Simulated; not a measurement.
Results of a calculation; reference values are marked as such.
The actinium ion Ac78+, 11 electrons, occupied as [Ne] 3s1.

Level of theory: non-relativistic Kohn-Sham, LB94 model potential, spin-polarised, spherical densities, point nucleus; open shells are filled with parallel spins first (spin-orbit coupling, left out, can overturn this in heavy ions); relativity is left out, which matters for an element this heavy (a radial shooting solver on a logarithmic mesh with Libxc functionals).

Energy parts (hartree):
kinetic: 15446.1333
electron-nucleus: -31709.7974
Hartree: 975.8684
(The LB94 potential has no energy functional, so no total or exchange-correlation energy is given.)

Orbitals (lengths in bohr, moments of r in powers of bohr; <r^-3> diverges for s and p1/2; r(max) is where P^2 peaks):
orbital  occ.  eigenvalue (hartree)   r(max)  <r^-3>
1s up       1             -3728.936  0.01128       -
1s down     1             -3728.687  0.01128       -
2s up       1             -855.0292  0.06064       -
2s down     1             -855.1040  0.06066       -
2p up       3             -838.8587  0.04688   26180
2p down     3             -838.8753  0.04688   26160
3s up       1             -366.3140   0.1558       -
3s down     0             -367.0177   0.1556       -

The highest occupied level is 3s up at -9967.9 eV. The configuration is held as typed, so some empty levels lie below it. Summed over all electrons, <r^2> = 0.06739 bohr^2, which gives a Langevin (diamagnetic) susceptibility term of -0.0534 x 10^-6 cm^3/mol. Spin moment in Bohr magnetons: 1. The electron density at the nucleus is 5.021e+05 e/bohr^3. The spin density at the nucleus is 7174 e/bohr^3 (1s 23, 2s 31, 3s 7120). The density falls to 0.001 e/bohr^3 at r = 0.44 bohr.

Time and hardware: the calculation behind this needed 0.07 s of wall time on one thread (processor not recorded).
